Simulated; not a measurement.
Starting geometry of a relaxation: [SeO2F]+, start shape: pyramidal, angles summing to 284°.

```xyz
4

Se     0.0102     0.0176     0.6773
O      1.4283     0.0176    -0.2088
O     -0.6989     1.2457    -0.2088
F     -0.7396    -1.2810    -0.2596
```
Charge +1, spin multiplicity 1.

Question: What does the optimisation end at, by PBE0-D3(BJ)/def2-TZVP, restricted as run?

Answer: After 8 energy evaluations the energy has fallen by 69.7 kcal/mol and it rearranges, and the centre is pyramidal, angles summing to 256°, with a short O···O contact of 1.50 Å, SMILES F[se+]1oo1. Against the intended bonding: Newly counted as bonds: O2–O3 (2.46 → 1.50 Å). The end point (Cs): minimum.

Final geometry:
Bond lengths (Å): Se1–O2 1.726, Se1–O3 1.726, Se1–F4 1.660, O2–O3 1.503; angles (°): O2–Se1–O3 51.6, O2–Se1–F4 102.2, O3–Se1–F4 102.2, Se1–O2–O3 64.2, Se1–O3–O2 64.2.

Bonds are judged by distance (1.2 times the sum of covalent radii, 1.32 for bridging hydrogen, 1.5 where pieces are held stiffly; atoms across a flat four-ring of two O, N, S or halogen bridges, and doubly bridged s-block atoms, are not joined).

The first relaxation and Hessian took very roughly 2.1 core-minutes.
